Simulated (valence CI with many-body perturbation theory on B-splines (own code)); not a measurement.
Values are calculated unless marked as measured or tabulated.
**Ladder of approximations for Ts86+**

Method: relativistic CI+MBPT: three valence electrons over a frozen Dirac-Fock core [Ar] 3d10, a basis of 11 s, 11 p, 9 d, 7 f, 5 g, 2 h, 1 i functions for each j, with the one-electron correlation potential Σ1, the two-electron term Σ2, the three-electron term Σ3, Breit, model QED; selected CI, second order for the rest (own B-spline code, finite nucleus).

The last digits are not significant, and no measured levels were compared; by estimate large intervals hold to a few tenths of a per cent, small ones and those within an open d or f shell to about a per cent. The list stops below the first excitations out of the core. The start configuration was taken from a lighter ion of the sequence.

Each rung adds one term. CI alone is the Dirac-Coulomb CI over the frozen core; QED comes last and gives the full result, which names the levels. Energies are above (4s^2 4p1/2) J=1/2 on the same rung, in eV.

Levels are named by their leading jj configuration (3d3/2^4 stands for four electrons in 3d with j = 3/2), which in mixed levels can hold well under half, so a name can repeat and another be missing. Letters in brackets count levels of one name in rising energy.

| Level | CI alone |
| --- | --- |
| (4s 4p1/2^2) J=1/2 | 220.3 |
| (4s^2 4p3/2) J=3/2 | 1273.3 |
| (4s 4p1/2 4p3/2) J=3/2 [a] | 1464.4 |
| (4s 4p1/2 4p3/2) J=5/2 | 1482.6 |
| (4s 4p1/2 4p3/2) J=3/2 [b] | 1503.3 |
| (4s 4p1/2 4p3/2) J=1/2 | 1506.6 |
| (4s^2 4d3/2) J=3/2 | 1607.0 |
| (4p1/2^2 4p3/2) J=3/2 | 1723.5 |
| (4s 4p1/2 4d3/2) J=3/2 [a] | 1780.2 |
| (4s 4p1/2 4d3/2) J=5/2 | 1798.6 |
| (4s^2 4d5/2) J=5/2 | 1820.1 |
| (4s 4p1/2 4d3/2) J=1/2 | 1823.8 |
| (4s 4p1/2 4d3/2) J=3/2 [b] | 1829.3 |
| (4s 4p1/2 4d5/2) J=5/2 [a] | 2012.6 |
| (4s 4p1/2 4d5/2) J=7/2 | 2028.2 |
| (4p1/2^2 4d3/2) J=3/2 | 2033.2 |

(1) What do these energies become with core correlation, Breit and QED?

(2) How does the ionisation energy move along the ladder, and which term matters most?

Results:

(1) (4s 4p1/2^2) J=1/2 221.3 (+0.94); (4s^2 4p3/2) J=3/2 1261.1 (-12.20); (4s 4p1/2 4p3/2) J=3/2 [a] 1453.7 (-10.64); (4s 4p1/2 4p3/2) J=5/2 1471.0 (-11.62); (4s 4p1/2 4p3/2) J=3/2 [b] 1491.2 (-12.11); (4s 4p1/2 4p3/2) J=1/2 1494.4 (-12.25); (4s^2 4d3/2) J=3/2 1590.2 (-16.71); (4p1/2^2 4p3/2) J=3/2 1712.2 (-11.31); (4s 4p1/2 4d3/2) J=3/2 [a] 1766.2 (-14.07); (4s 4p1/2 4d3/2) J=5/2 1783.6 (-14.98); (4s^2 4d5/2) J=5/2 1801.4 (-18.63); (4s 4p1/2 4d3/2) J=1/2 1808.2 (-15.67); (4s 4p1/2 4d3/2) J=3/2 [b] 1813.4 (-15.87); (4s 4p1/2 4d5/2) J=5/2 [a] 1995.6 (-17.02); (4s 4p1/2 4d5/2) J=7/2 2010.2 (-18.04); (4p1/2^2 4d3/2) J=3/2 2019.2 (-14.01).

(2) CI alone 8916.4, + Σ1 8919.4, + Σ2 8920.0, + Σ3 8920.0, + Breit 8897.7, + QED 8895.3 eV. The largest step is Breit, -22.2 eV.

Time and hardware: the calculation behind this took 78 s (wall time) on one thread of Intel Xeon 6975P-C (Granite Rapids). The host was shared with other jobs, which can slow a run.
